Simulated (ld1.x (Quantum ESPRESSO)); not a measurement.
**How hard is this barium (Ba) PAW potential?**

barium (Ba), PAW, made with ld1.x (Quantum ESPRESSO) 7.5 (revPBE, scalar-relativistic). Core [Kr] 4d10, reference 5s2 5p6 5d0 6s1.75 6p0 (charge +0.25). Waves: 5s (bound): rcut 2.70, rcutus 3.10 bohr; 6s (bound): rcut 2.70, rcutus 3.10 bohr; 5p (bound): rcut 2.55, rcutus 2.80 bohr; 6p (bound, empty): rcut 2.55, rcutus 2.80 bohr; 5d (bound, empty): rcut 2.40, rcutus 3.25 bohr; 5d channel at 1.95 Ry: rcut 2.40, rcutus 3.25 bohr. Local part: all-electron potential smoothed inside 2.55 bohr (lloc = -1). Core correction: Bessel-smoothed model core, default radius (core density twice the valence density). Augmentation charge: BESSEL, radius 1.80 bohr.

The pseudo-atom Hamiltonian at the reference potential is diagonalised in spherical Bessel functions j_l(qr) that vanish at 20 bohr, with q² up to the cutoff. All-electron valence levels (Ry): 5s -2.5714, 6s -0.3099, 5p -1.4736, 6p -0.1555, 5d -0.2318.

How do the lowest levels (Ry) of each channel move with the cutoff, and are there ghosts?

| cutoff (Ry) | s #1 | s #2 | p #1 | p #2 | d #1 | d #2 | f #1 | f #2 | Σ f·Δε (mRy) |
| --- | --- | --- | --- | --- | --- | --- | --- | --- | --- |
| 8 | -2.5712 | -0.3065 | -1.4693 | -0.1495 | -0.2306 | -0.0100 | 0.0375 | 0.1396 | 32.4 |
| 10 | -2.5713 | -0.3094 | -1.4729 | -0.1520 | -0.2316 | -0.0101 | 0.0375 | 0.1395 | 5.6 |
| 12 | -2.5713 | -0.3098 | -1.4734 | -0.1539 | -0.2317 | -0.0101 | 0.0374 | 0.1394 | 1.6 |
| 15 | -2.5714 | -0.3098 | -1.4734 | -0.1553 | -0.2317 | -0.0101 | 0.0374 | 0.1394 | 1.2 |
| 18 | -2.5714 | -0.3099 | -1.4735 | -0.1554 | -0.2318 | -0.0101 | 0.0374 | 0.1394 | 0.4 |
| 21 | -2.5714 | -0.3099 | -1.4736 | -0.1554 | -0.2318 | -0.0101 | 0.0374 | 0.1394 | 0.2 |
| 25 | -2.5714 | -0.3099 | -1.4736 | -0.1555 | -0.2318 | -0.0101 | 0.0374 | 0.1394 | 0.2 |
| 400 | -2.5714 | -0.3099 | -1.4736 | -0.1555 | -0.2318 | -0.0101 | 0.0374 | 0.1394 | 0.0 |

Result: no extra level below or beside the all-electron valence levels (s, p, d, f tested); 10 mRy is reached at 10 Ry and 1 mRy at 18 Ry.

Test run stopped at test 3 of 7 (negative rho).

Time and hardware: the calculation behind this took 1.9 s on one thread (processor not recorded).
